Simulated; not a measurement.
The numbers below are computed, except where a source is named.
Species: Md30+. Configuration: [Xe] 4f14 5d3. Level of theory: Dirac Kohn-Sham, exchange-only PBE, spin-unpolarised, spherical densities, finite nucleus; open shells fill j = l - 1/2 first; Fermi nuclear charge, rms radius 5.89 fm (estimated from 0.836 A^(1/3) + 0.57 fm) (a radial shooting solver on a logarithmic mesh with Libxc functionals).

Normalised radial functions P(r) = r R(r) (large component), r in bohr:

r,4d5/2,5s1/2,5p1/2
0.001487,0.0002,0.2700,0.0710
0.001952,0.0003,0.3039,0.0902
0.002562,0.0007,0.3340,0.1151
0.003362,0.0016,0.3547,0.1477
0.004449,0.0035,0.3579,0.1913
0.005839,0.0074,0.3327,0.2452
0.007665,0.0153,0.2674,0.3111
0.01006,0.0312,0.1517,0.3860
0.01321,0.0622,-0.0171,0.4604
0.01733,0.1199,-0.2234,0.5136
0.02293,0.2256,-0.4254,0.5091
0.0301,0.3940,-0.5258,0.3996
0.03951,0.6389,-0.4296,0.1490
0.05186,0.9367,-0.0848,-0.2249
0.06808,1.1903,0.4067,-0.5926
0.09007,1.2041,0.7335,-0.7027
0.1182,0.7545,0.4948,-0.3196
0.1552,-0.1973,-0.3010,0.4436
0.2037,-1.3163,-0.9930,0.9938
0.2674,-1.9887,-0.7205,0.6563
0.3538,-1.8202,0.5475,-0.5433
0.4643,-1.0947,1.5875,-1.5370
0.6095,-0.4189,1.5258,-1.5301
0.8,-0.0924,0.7635,-0.8158
1.05,-0.0102,0.1960,-0.2295
1.389,-0.0004,0.0209,-0.0278
1.824,0.0000,0.0008,-0.0013
2.394,0.0000,0.0000,0.0000

4d5/2: eigenvalue -1834.4 eV, 1 radial node at r = 0.148 bohr, <r> = 0.311 bohr, 90 % of the charge inside 0.458 bohr. 5s1/2: eigenvalue -1238.3 eV, 4 radial nodes at r = 0.0129, 0.0545, 0.142, 0.317 bohr, <r> = 0.531 bohr, 90 % of the charge inside 0.742 bohr. 5p1/2: eigenvalue -1154.6 eV, 3 radial nodes at r = 0.0444, 0.134, 0.315 bohr, <r> = 0.540 bohr, 90 % of the charge inside 0.760 bohr.

Run time: the calculation behind this took 0.2 s of wall time on one thread (processor not recorded).
